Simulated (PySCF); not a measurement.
The multiplicity was assumed; other spin states weren't computed.

# P4O6 (charge 0, multiplicity 1)

Level of theory: PBE-D3(BJ)/def2-SVP // B3LYP-D3(BJ)/def2-SVP run with PySCF.

```
Property                            Result
-------------  ---------------------------
HOMO                              -6.92 eV
dipole moment                       0.00 D
LUMO                              -2.35 eV
HOMO–LUMO gap                      4.57 eV
total energy                 -1815.1571 Ha
cost           very roughly 4 core-minutes
```

```xyz
10

P      1.0695     1.0639     1.0581
P      1.0581    -1.0657    -1.0676
P     -1.0676     1.0638    -1.0601
P     -1.0600    -1.0619     1.0695
O      1.8041    -0.0016    -0.0081
O      0.0016     1.8041    -0.0017
O      0.0080     0.0017     1.8041
O     -1.8041     0.0016     0.0080
O     -0.0016    -1.8041     0.0017
O     -0.0080    -0.0017    -1.8041
```
